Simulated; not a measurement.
The mendelevium ion Md10+, configuration [Rn] 5f2 6d1 7s2 (not the ground configuration).

Calculated with a radial shooting solver on a logarithmic mesh with Libxc functionals: Dirac Kohn-Sham, PBE, spin-unpolarised, spherical densities, point nucleus; open shells fill j = l - 1/2 first.

Energy parts (eV):
total: -974778.50
kinetic: 1275267.69
electron-nucleus: -2573026.51
Hartree: 338291.91
exchange-correlation: -15311.59

Orbitals (lengths in bohr, moments of r in powers of bohr; <r^-3> diverges for s and p1/2):
| orbital | occ. | eigenvalue (eV) | <1/r> | <r^-3> | <r^2> |
|---|---|---|---|---|---|
| 1s1/2 | 2 | -146461.4 | 148.2 | - | 0.0001977 |
| 2s1/2 | 2 | -28554.32 | 38.27 | - | 0.002868 |
| 2p1/2 | 2 | -27599.30 | 38.05 | - | 0.001933 |
| 2p3/2 | 4 | -21430.70 | 25.41 | 49860 | 0.003090 |
| 3s1/2 | 2 | -7583.655 | 13.71 | - | 0.01867 |
| 3p1/2 | 2 | -7153.956 | 13.57 | - | 0.01662 |
| 3p3/2 | 4 | -5697.710 | 10.21 | 12900 | 0.02264 |
| 3d3/2 | 4 | -5051.845 | 10.11 | 2316 | 0.01679 |
| 3d5/2 | 6 | -4775.097 | 9.507 | 1677 | 0.01835 |
| 4s1/2 | 2 | -2196.060 | 5.875 | - | 0.08489 |
| 4p1/2 | 2 | -1998.241 | 5.749 | - | 0.08376 |
| 4p3/2 | 4 | -1600.124 | 4.599 | 3593 | 0.1092 |
| 4d3/2 | 4 | -1296.720 | 4.428 | 618.6 | 0.1059 |
| 4d5/2 | 6 | -1226.567 | 4.216 | 434.4 | 0.1136 |
| 4f5/2 | 6 | -827.5743 | 3.984 | 113.5 | 0.1017 |
| 4f7/2 | 8 | -807.8965 | 3.904 | 104.8 | 0.1052 |
| 5s1/2 | 2 | -672.8648 | 2.696 | - | 0.3387 |
| 5p1/2 | 2 | -590.3113 | 2.584 | - | 0.3585 |
| 5p3/2 | 4 | -482.4676 | 2.157 | 979.5 | 0.4590 |
| 5d3/2 | 4 | -361.7010 | 1.968 | 151.0 | 0.5294 |
| 5d5/2 | 6 | -344.8350 | 1.889 | 105.2 | 0.5644 |
| 6s1/2 | 2 | -240.3988 | 1.293 | - | 1.282 |
| 6p1/2 | 2 | -209.6303 | 1.210 | - | 1.438 |
| 5f5/2 | 2 | -203.9047 | 1.566 | 20.57 | 0.7783 |
| 5f7/2 | 0 | -200.4224 | 1.539 | 18.92 | 0.8011 |
| 6p3/2 | 4 | -181.0283 | 1.042 | 261.3 | 1.811 |
| 6d3/2 | 1 | -138.6752 | 0.9059 | 36.49 | 2.353 |
| 6d5/2 | 0 | -134.5956 | 0.8775 | 25.64 | 2.485 |
| 7s1/2 | 2 | -114.9782 | 0.6898 | - | 4.221 |
| 7p1/2 | 0 | -102.9006 | 0.6445 | - | 4.817 |
| 7p3/2 | 0 | -93.1768 | 0.5780 | 91.74 | 5.788 |
| 6f5/2 | 0 | -90.2166 | 0.6853 | 4.570 | 4.055 |
| 6f7/2 | 0 | -89.4395 | 0.6782 | 4.252 | 4.135 |
| 7d3/2 | 0 | -75.8666 | 0.5093 | 13.51 | 7.541 |
| 7d5/2 | 0 | -74.3430 | 0.4984 | 9.659 | 7.846 |

The highest occupied level is 7s1/2 at -114.98 eV. The configuration is held as typed, so some empty levels lie below it. The density falls to 0.001 e/bohr^3 at r = 3.23 bohr. Summed over all electrons, <r^2> = 37.46 bohr^2, which gives a Langevin (diamagnetic) susceptibility term of -29.7 x 10^-6 cm^3/mol.

Time and hardware: the calculation behind this took 0.31 s of wall time on one thread (processor not recorded).
